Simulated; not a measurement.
C2H9BSi, SMILES `CB(C)[SiH3]`, relaxed with RKS PBE-D4/def2-SVP from a rough embedded geometry. The force threshold is 0.03 eV/Å; the program also tests the step.

The species carries charge 0 and has multiplicity 1.

Start:

```xyz
13

C    -1.195   -0.308    1.048
B    -0.045    0.072    0.091
C     0.582    1.500    0.173
Si    0.572   -1.118   -1.247
H    -1.528   -1.408    0.886
H    -0.843   -0.275    2.153
H    -2.086    0.343    0.959
H     1.636    1.491    0.379
H     0.448    2.079   -0.771
H     0.109    2.134    0.985
H    -0.473   -1.578   -2.107
H     1.672   -0.517   -2.023
H     1.150   -2.416   -0.526
```

(1) By how much does the energy fall, and how many steps does the optimiser take? (Best estimate.)

(2) Which bonds change most? (Estimate.)

(3) Give the relaxed structure. (An estimate is asked.)

## Answers

(1) Computed: 47.08 kJ/mol, in 15 steps, 4 of them rejected.

(2) The calculation gave: B2–Si4 from 1.894 to 2.042 Å; Si4–H11 from 1.430 to 1.513 Å; Si4–H13 from 1.593 to 1.513 Å; C1–H5 from 1.160 to 1.108 Å.

(3) The program gave:
```xyz
13

C    -1.260   -0.310    1.035
B    -0.065    0.136    0.118
C     0.527    1.586    0.211
Si    0.708   -1.215   -1.203
H    -1.858   -1.176    0.688
H    -0.759   -0.637    1.983
H    -1.932    0.524    1.332
H     1.627    1.648    0.071
H     0.102    2.120   -0.677
H     0.223    2.167    1.107
H    -0.354   -1.661   -2.183
H     1.886   -0.717   -2.006
H     1.156   -2.464   -0.475
```
